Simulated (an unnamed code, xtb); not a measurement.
**C3H9GaO: which of two isomers lies lower**

We compare X, `C[CH2][Ga]([CH3])[OH]`, a singlet, with Y, `CC[CH2][GaH][OH]`, a singlet. Both are isolated molecules in the gas phase, relaxed with B3LYP-D3(BJ)/def2-SVP; the shapes shown needn't be the lowest conformers.

X (Å):

```yaml
atoms:
  - { symbol: C, position_ang: [-0.0171, -0.3427, -2.3910] }
  - { symbol: C, position_ang: [0.1729, -0.1221, -0.8865] }
  - { symbol: C, position_ang: [-0.3437, 2.4710, 1.5683] }
  - { symbol: Ga, position_ang: [-0.3644, 1.6797, -0.2359] }
  - { symbol: O, position_ang: [-0.9939, 2.8301, -1.4796] }
  - { symbol: H, position_ang: [0.5710, 0.3753, -2.9868] }
  - { symbol: H, position_ang: [0.2951, -1.3531, -2.7064] }
  - { symbol: H, position_ang: [-1.0717, -0.2245, -2.6916] }
  - { symbol: H, position_ang: [-0.3977, -0.8679, -0.3043] }
  - { symbol: H, position_ang: [1.2280, -0.2751, -0.5967] }
  - { symbol: H, position_ang: [-1.3807, 2.6241, 1.9087] }
  - { symbol: H, position_ang: [0.1773, 1.8421, 2.3051] }
  - { symbol: H, position_ang: [0.1415, 3.4589, 1.5309] }
  - { symbol: H, position_ang: [-1.0292, 2.4779, -2.3776] }
```

Y (Å):

```xyz
14

C    -3.5830   -0.0526    0.5780
C    -2.0558   -0.1379    0.5648
C    -1.5121   -1.1750   -0.4266
Ga    0.4664   -1.3177   -0.4735
O     1.3980   -0.2396    0.6287
H    -3.9723    0.2209   -0.4169
H    -4.0308   -1.0226    0.8513
H    -3.9441    0.6993    1.2985
H    -1.6982   -0.3730    1.5839
H    -1.6401    0.8583    0.3277
H    -1.8576   -0.9499   -1.4524
H    -1.9165   -2.1786   -0.1994
H     1.3984   -2.2365   -1.3319
H     0.8558    0.3431    1.1757
```

Quicker runs give these differences E(Y) − E(X): GFN2-xTB −6.1 kcal/mol; HF/STO-3G +5.2 kcal/mol (at GFN2-xTB geometries); r2SCAN-D4/def2-SVP +9.6 kcal/mol (at GFN2-xTB geometries).

**Question.** Estimate which is lower in electronic energy at CCSD(T)/def2-SVP + ΔMP2/def2-TZVPP, and by roughly how much.

**Answer.** The CCSD(T)/def2-SVP + ΔMP2/def2-TZVPP calculation puts structure X lower, by 8.5 kcal/mol.

Level by level:

```tsv
level	geometry	E(Y) − E(X) (kcal/mol)	departure from the last row (kcal/mol)	job, with rough time for the two
GFN2-xTB	GFN2-xTB	−6.1	−14.6	optimisation
HF/STO-3G	GFN2-xTB	+5.2	−3.3	single point, 0.44 s
r2SCAN-D4/def2-SVP	GFN2-xTB	+9.6	+1.1	single point, 2.9 s
B3LYP-D3(BJ)/def2-SVP	B3LYP-D3(BJ)/def2-SVP	+6.3	−2.2	optimisation, 83 s
HF/def2-SVP	B3LYP-D3(BJ)/def2-SVP	+6.0	−2.5	part of the CCSD(T) run
MP2/def2-SVP	B3LYP-D3(BJ)/def2-SVP	+6.6	−1.9	part of the CCSD(T) run
CCSD(T)/def2-SVP	B3LYP-D3(BJ)/def2-SVP	+5.9	−2.6	single point
CCSD(T)/def2-SVP + ΔMP2/def2-TZVPP	B3LYP-D3(BJ)/def2-SVP	+8.5		single point, 39 s
```

As drawn, Y has 1 C–C, 1 Ga–H in place of 1 C–Ga, 1 C–H.

GFN2-xTB puts the two in the other order. The largest departure from CCSD(T)/def2-SVP + ΔMP2/def2-TZVPP is that of GFN2-xTB, 14.6 kcal/mol. A small imaginary or near-zero mode remains, so no thermal terms are given. The last row adds to CCSD(T) the change of the MP2 difference between the two basis sets, here +2.6 kcal/mol.

The correlated steps freeze 13 core orbitals; the filled d shell of Ga is correlated, in a basis made for valence electrons. Programs: unnamed code, xtb 6.7.1; the last row on 2 threads of Intel(R) Xeon(R) 6975P-C (Granite Rapids) on a shared host.
